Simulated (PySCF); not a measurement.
A GIAO shielding run with PySCF 2.14.0 with density-fitted response routines (density fitting, non-relativistic, gas phase) on SMILES [SiH3]S[C@H]1C[C@H]2C[C@H](C2)C1, C7H14SSi:

```
$ OMP_NUM_THREADS=1 python probes_run.py task.json out

{"job": {"kind": "nmr", "xc": "PBE0", "basis": "pcSseg-1"}, "charge": 0, "multiplicity": 1}
Si     3.232055     0.398864     0.289676
S      1.787180    -1.168205     0.111503
C      0.293198    -0.204427    -0.356222
C     -0.771976    -1.179047    -0.876794
C     -2.158900    -0.534719    -0.811619
C     -2.530742    -0.277379     0.662320
C     -1.710759     1.022810     0.544603
C     -2.070110     1.003317    -0.961030
C     -0.229878     0.702716     0.763930
H      3.194809     1.274682    -0.923435
H      3.022907     1.264625     1.490716
H      4.556747    -0.275918     0.400820
H      0.593181     0.434118    -1.200974
H     -0.512024    -1.473534    -1.905628
H     -0.776892    -2.104636    -0.276020
H     -2.879489    -1.079051    -1.440444
H     -2.214050    -1.021385     1.411851
H     -3.605256    -0.073285     0.782654
H     -2.025341     1.890342     1.144813
H     -3.064807     1.439611    -1.133633
H     -1.364988     1.434366    -1.689217
H     -0.101698     0.211077     1.742255
H      0.371556     1.626481     0.794982
```

Hardware: 1 thread of an Arm Neoverse N1, shared host. The job also computes population analyses, field gradients, ring-centre shieldings.

(1) How large is the calculation?

(2) How long does it take, and how much memory does it need?

Answers

(1) 86 electrons, 237 basis functions and 1271 auxiliary functions.

(2) 110 s of wall time, with 14 SCF cycles and 5 response iterations; peak memory 1.2 GiB. Times on a shared host scatter by some tens of per cent.
